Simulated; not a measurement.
An input meant for the cluster K2S2⁻ (charge -1, doublet).

```yaml
crystal:
  periodic: [false, false, false]
  atoms:
    - {symbol: K, position_ang: [0.158941, -1.023281, -2.085761]}
    - {symbol: K, position_ang: [-1.573524, 0.264246, 1.696144]}
    - {symbol: S, position_ang: [1.063703, -0.526842, 0.666568]}
    - {symbol: S, position_ang: [0.350880, 1.285877, -0.276950]}
basis:
  gaussian: {orbitals: def2-SVP, final_grid: {core_spheres: 1, valence_spheres: 1, degree: 3}}
total_charge: -1
magnetization: {spin_polarized: true, initial_magnetization: 1}
hamiltonian: {xc: {name: wB97M-V}}
correlation: {electrons: outside_noble_gas}
scf: {omitted_lower_state_checks: [starts]}
```

```sh
$ dft run in.yaml --threads 4 --pin off --events-out ev --progress --plain --max-ram 3916MiB
```

Task: Predict how the program answers.

Result: The input was rejected before any iteration.
```
Error: invalid value for `correlation`: name a method or an active space
```

The run behind this (4 atoms in its input) lasted 0.05 s of wall time on 4 threads of Arm Neoverse V1. The host was shared, and the program was a development build.
